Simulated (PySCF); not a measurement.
From one molecule to another.

First species: C8H14N2.
SMILES: `C=C/C=N/N(CC)C1CC1`

Second species: C3H8FNO4S2.
SMILES with atom numbers: `[CH3:1][CH2:2][N:3]([S:4]([CH3:5])(=[O:6])=[O:7])[S:8](=[O:9])(=[O:10])[F:11]` (hydrogens: H12, H13, H14 on C1; H15, H16 on C2; H17, H18, H19 on C5)

Cartesian coordinates in Å at the GFN2-xTB level; atoms count from 1:
```xyz
19
C3H8FNO4S2 angstrom
C     -2.0359   -0.4418   -1.1988
C     -1.5253   -0.2609    0.2223
N     -0.1496    0.2142    0.2712
S      1.1059   -0.7824   -0.3012
C      2.3088   -0.6479    1.0199
O      1.6164   -0.2243   -1.5039
O      0.5844   -2.1127   -0.3350
S      0.1199    1.7845   -0.0190
O      1.4671    2.0693    0.2909
O     -0.9232    2.5710    0.5199
F     -0.0421    1.9187   -1.6154
H     -1.4188   -1.1722   -1.7162
H     -2.0012    0.4985   -1.7414
H     -3.0631   -0.7978   -1.1738
H     -2.1120    0.4831    0.7642
H     -1.5366   -1.2132    0.7563
H      2.5391    0.4031    1.1350
H      1.8699   -1.0715    1.9129
H      3.1865   -1.2086    0.7198
```

Levels: PBE0/pcSseg-1 for dipole moment, HOMO energy, LUMO energy and HOMO–LUMO gap; GFN2-xTB for rotational constant A and rotational constant C. Geometries: GFN2-xTB. All species are isolated and taken at one optimised geometry, non-relativistic unless stated; the electronic structure was computed with PySCF and density fitting.

Dipoles, sizes and rotational constants follow the conformer. The torsions of the flexible species, by atom-mapped SMILES:
- `[CH2:1]=[CH:2]/[CH:3]=[N:4]/[N:5]([CH2:6][CH3:7])[CH:8]1[CH2:9][CH2:10]1`: C1–C2–C3–N4 180°, C3–N4–N5–C6 -175°, N4–N5–C6–C7 -81°, N4–N5–C8–C9 147°
- `[CH3:1][CH2:2][N:3]([S:4]([CH3:5])(=[O:6])=[O:7])[S:8](=[O:9])(=[O:10])[F:11]`: C1–C2–N3–S4 -66°, C2–N3–S4–C5 -133°, C2–N3–S8–O9 171°

```
             property   column X   column Y
        dipole moment     2.59 D     3.42 D
          HOMO energy   -5.54 eV   -9.18 eV
          LUMO energy   -0.40 eV    0.23 eV
        HOMO–LUMO gap    5.14 eV    9.41 eV
rotational constant A  1.974 GHz  1.273 GHz
rotational constant C  0.616 GHz  0.698 GHz
```

(1) Which column belongs to which species?

(2) How does each property change from the first species to the second?

## Answers

(1) Column X is the first species and column Y the second. The first has 24 atoms and 76 electrons, the second 19 and 106.

(2) dipole moment +0.83 D; HOMO energy -3.64 eV; LUMO energy +0.63 eV; HOMO–LUMO gap +4.27 eV; rotational constant A -0.701 GHz; rotational constant C +0.082 GHz.

On the first: In atomic units the dipole is 1.02 e·bohr (1 au = 2.5417 D).

On the second: The dipole matches unit charges of opposite sign 0.71 Å apart (1 e·Å = 4.8032 D).

Of two timed runs behind this (PBE0/pcSseg-1 NMR shielding; inputs of 19 to 24 atoms), the shorter took 53 s of wall time and the longer 74 s, on one thread of Arm Neoverse V1 or Arm Neoverse V2. The hosts were shared with other jobs, which can slow a run.
